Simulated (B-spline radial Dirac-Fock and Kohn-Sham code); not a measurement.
**Subshell cross sections of Fr⁺, photon energy 7280 eV**

System: francium as Fr⁺, configuration [Xe] 4f14 5d10 6s2 6p6.

Input of the calculation (task.json; shells as n, l, electrons):

```json
{"items": [{
  "Z": 87,
  "q": 1,
  "cfg": [[1, 0, 2], [2, 0, 2], [2, 1, 6], [3, 0, 2], [3, 1, 6], [3, 2, 10], [4, 0, 2], [4, 1, 6], [4, 2, 10], [4, 3, 14], [5, 0, 2], [5, 1, 6], [5, 2, 10], [6, 0, 2], [6, 1, 6]],
  "A": 223,
  "rrms": 5.6951,
  "do": ["binding", "quiet", "photo"],
  "hv": [35.9, 42.2, 43.4, 73.1, 73.3, 90.5, 125.0, 130.0, 180.0, 222.0, 564.0, 674.0, 1540.0, 1680.0, 1810.0, 2060.0, 5040.0, 7280.0, 9310.0, 19100.0, 35400.0, 35800.0, 137000.0, 139000.0]
}]}
```

Launch: `python xray_run.py task.json out`

Level of theory: the independent-particle Dirac-Slater model, thresholds from Dirac-Fock; a radial B-spline solver. The asymmetry parameter β is from the dipole term alone. Kinetic energies are from the vacuum level.

| subshell | electrons | binding (eV) | kinetic (eV) | σ (kb) | β |
| --- | --- | --- | --- | --- | --- |
| 3s | 2 | 4666.9 | 2613.1 | 8.27 | 1.85 |
| 3p1/2 | 2 | 4334.5 | 2945.5 | 12.1 | 1.54 |
| 3p3/2 | 4 | 3675.9 | 3604.1 | 24.5 | 1.63 |
| 3d3/2 | 4 | 3144.2 | 4135.8 | 21.7 | 1.29 |
| 3d5/2 | 6 | 3009.0 | 4271.0 | ? | ? |
| 4s | 2 | 1169.0 | 6111.0 | 2.56 | 1.87 |
| 4p1/2 | 2 | 1021.6 | 6258.4 | 3.26 | 1.68 |
| 4p3/2 | 4 | 853.6 | 6426.4 | 6.06 | 1.75 |
| 4d3/2 | 4 | 615.6 | 6664.4 | 4.31 | 1.39 |
| 4d5/2 | 6 | 584.4 | 6695.6 | 5.64 | 1.26 |
| 4f5/2 | 6 | 270.9 | 7009.1 | 0.876 | 0.89 |
| 4f7/2 | 8 | 263.6 | 7016.4 | 1.07 | 0.85 |
| 5s | 2 | 249.2 | 7030.8 | 0.635 | 1.88 |
| 5p1/2 | 2 | 193.1 | 7086.9 | 0.727 | 1.69 |
| 5p3/2 | 4 | 157.5 | 7122.5 | 1.30 | 1.77 |
| 5d3/2 | 4 | 73.45 | 7206.5 | 0.704 | 1.40 |
| 5d5/2 | 6 | 68.45 | 7211.5 | 0.908 | 1.26 |
| 6s | 2 | 40.74 | 7239.3 | 0.114 | 1.88 |
| 6p1/2 | 2 | 24.82 | 7255.2 | 0.105 | 1.69 |
| 6p3/2 | 4 | 19.83 | 7260.2 | 0.171 | 1.78 |

Q: What are σ and β for 3d5/2?

A: σ = 28.6 kb, the largest of all subshells and 23 % of the total, and β = 1.24.

Run: 5.6 s of CPU time on 1 thread of Neoverse-V1 (shared host), peak memory 0.49 GiB.
